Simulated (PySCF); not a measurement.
**Working with the constants of AtF⁻**

r²SCAN constants of AtF⁻, ²Σ⁺ (doublet), unpaired electrons σ ↑ (basis At def2-SVPD with ECP60, F def2-SVPD; scalar-relativistic core potentials; PySCF 2.14; masses 209.9871 and 18.9984 u):

- ωe: 261.9 cm⁻¹
- ωexe: 2.33 cm⁻¹
- Be: 0.16044 cm⁻¹
- αe: 0.00167 cm⁻¹
- D (centrifugal): 2.41e-07 cm⁻¹
- De to At + F⁻: 1.98 eV

Question: Give the vibrational terms G(v) and spacings up to v = 6.

Answer: G(v) = ωe(v+½) − ωexe(v+½)².

```
v  G(v) (cm⁻¹)  G(v) − G(v−1)  Bv (cm⁻¹)
0        130.4                    0.1596
1        387.6          257.2     0.1579
2        640.2          252.6     0.1563
3        888.1          247.9     0.1546
4       1131.4          243.3     0.1529
5       1370.0          238.6     0.1513
6       1603.9          233.9     0.1496
```

Question: How well does the Morse estimate ωe²/(4ωexe) reproduce De, and what is D0?

Answer: It gives 0.91 eV, 46 % of the computed De. D0 = De − G(0) = 1.98 − 0.02 = 1.96 eV.

These are scalar-relativistic numbers at best; spin–orbit coupling would shift them, the dissociation energy most. For an ion De counts to the pair picked by the measured ionisation energies or electron affinities, which need not be the lowest pair at this level. The state is the lowest determinant that a PBE0 search found; another state may lie lower at other levels.
